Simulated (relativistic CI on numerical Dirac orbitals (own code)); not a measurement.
Hs⁶⁸⁺: q coefficients and field-shift factors

These numbers are calculated, not measured: Dirac-Coulomb-Breit CI, separate exchange-only KLI orbitals for each configuration, derivatives by finite differences, unscaled Slater integrals, QED left out (own radial code, finite nucleus).

Configuration list (outside the closed core [Ar] 3d10 4s2): 4p⁶4d⁴, 4p⁶4d³4f, 4p⁵4d⁵, 4p⁶4d²4f², 4p⁶4d²5s². Levels of other configurations are missing.

With x = (α/α₀)² − 1 an excitation energy changes as ω = ω₀ + qx; K = 2q/ω₀ is the relative enhancement. Terms are leading LS components, so labels can repeat. The field-shift factor is F = δν/δ⟨r²⟩ for the transition from the lowest level.

Lowest level 4p⁶4d⁴ ³P0.

```
     Level  ω₀ (cm⁻¹)   q (cm⁻¹)     K  F (GHz/fm²)
4p⁶4d⁴ ⁵D1    1010012  1.114e+06  2.21          239
4p⁶4d⁴ ¹G4    1081844  1.109e+06  2.05          242
4p⁶4d⁴ ¹D2    1103583  1.117e+06  2.02          244
4p⁶4d⁴ ³F3    1119692  1.115e+06  1.99          245
4p⁶4d⁴ ⁵D2    2064686  2.224e+06  2.15          479
4p⁶4d⁴ ⁵D0    2069308   2.23e+06  2.15          480
4p⁶4d⁴ ³H4    2090587  2.226e+06  2.13          481
4p⁶4d⁴ ⁵D3    2099828  2.229e+06  2.12          482
4p⁶4d⁴ ³H5    2121837  2.221e+06  2.09          482
4p⁶4d⁴ ¹I6    2141981  2.218e+06  2.07          482
4p⁶4d⁴ ³D1    2151514  2.231e+06  2.07          485
4p⁶4d⁴ ³F3    2162495  2.223e+06  2.06          484
4p⁶4d⁴ ³G4    2173934  2.224e+06  2.05          485
```

At this charge energies of transitions that change n are usually good to better than 1 %, and those within a shell (Δn = 0) to a few per cent.
